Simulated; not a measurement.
A geometry optimisation was started from the structure below. C3H3 (intended: SMILES [CH]1C=C1), flat, all ring bonds of one length.

```xyz
6

C      0.8207     0.0000     0.0000
C     -0.4166     0.7144     0.0000
C     -0.4166    -0.7144     0.0000
H      1.9301     0.0000     0.0000
H     -0.9588     1.6535     0.0000
H     -0.9588    -1.6535     0.0000
```
Charge 0, spin multiplicity 2.

The numbers are results of r2SCAN/def2-TZVP, unrestricted, not measurements.

After 7 energy evaluations the energy has fallen by 8.30 kcal/mol and the intended bonds are there. The end point (C2v): saddle of order 2, 661i, 515i cm⁻¹. The lowest imaginary mode moves mainly H6, H5.
Pushed off the saddle, the structure relaxes by a further 3.21 kcal/mol and now the bonds are those of the previous point (now against before: sorted bond angles differing by up to 10°; C–C–C–H torsions 130/132/180° against 180°). The end point (C2): first-order saddle, 631i cm⁻¹. The lowest imaginary mode moves mainly H6, H5.
Displaced along the imaginary mode, the structure relaxes by a further 3.06 kcal/mol and now the bonds are those of the previous point (now against before: C–C 1.31/1.46 against 1.36/1.50 Å; sorted bond angles differing by up to 10°; C–C–C–H torsions 114/179° against 130/132/180°, perhaps another electronic state). The end point (Cs): minimum.

Final geometry:
Bonds (Å): C1–C2 1.309, C1–C3 1.456, C1–H4 1.078, C2–C3 1.457, C2–H5 1.078, C3–H6 1.090; angles (°): C2–C1–C3 63.3, C2–C1–H4 148.5, C3–C1–H4 148.2, C1–C2–C3 63.3, C1–C2–H5 148.5, C3–C2–H5 148.3, C1–C3–C2 53.4, C1–C3–H6 129.4, C2–C3–H6 129.5.

At the end point <S²> = 0.76. Bonds are judged by distance (1.2 times the sum of covalent radii, 1.32 for bridging hydrogen, 1.5 where pieces are held stiffly; atoms across a flat four-ring of two O, N, S or halogen bridges, and doubly bridged s-block atoms, are not joined).
